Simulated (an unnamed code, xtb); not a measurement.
One start, two levels: Ga2(mu-F)2H4 (intended: bonds 4 F–Ga, 4 Ga–H), every atom displaced at random, sigma 0.30 A.

```xyz
8

Ga     0.0645     1.1585    -1.0310
Ga     0.2901    -1.1840     1.2527
F     -1.2073     0.4443     0.3527
H     -0.4038     2.1622    -0.4523
H     -0.3005     0.3053    -2.6609
F      0.9472    -0.1854    -0.5846
H      0.7487    -0.2019     2.7630
H     -0.1389    -2.4990     0.3604
```
Charge 0, spin multiplicity 1.

With GFN2-xTB as run in xtb the first stationary point (minimum) lies 69.6 kcal/mol below the start; the intended bonds are there; point group D2h.

Problem. What does PBE0/def2-TZVP, restricted in the unnamed code give from the same start?

Solution. The same connectivity: the first stationary point (minimum) lies 106.0 kcal/mol below the start; the intended bonds are there; point group D2h.
Distances (Å): Ga1–F3 1.944, Ga1–H4 1.552, Ga1–H5 1.552, Ga1–F6 1.944, Ga2–F3 1.944, Ga2–F6 1.944, Ga2–H7 1.552, Ga2–H8 1.552; angles (°): F3–Ga1–H4 107.2, F3–Ga1–H5 107.2, F3–Ga1–F6 79.4, H4–Ga1–H5 134.9, H4–Ga1–F6 107.2, H5–Ga1–F6 107.1, F3–Ga2–F6 79.4, F3–Ga2–H7 107.2, F3–Ga2–H8 107.1, F6–Ga2–H7 107.2, F6–Ga2–H8 107.2, H7–Ga2–H8 134.9, Ga1–F3–Ga2 100.6, Ga1–F6–Ga2 100.6.  Bonds are judged by distance (1.2 times the sum of covalent radii, 1.32 for bridging hydrogen, 1.5 where pieces are held stiffly; atoms across a flat four-ring of two O, N, S or halogen bridges, and doubly bridged s-block atoms, are not joined).
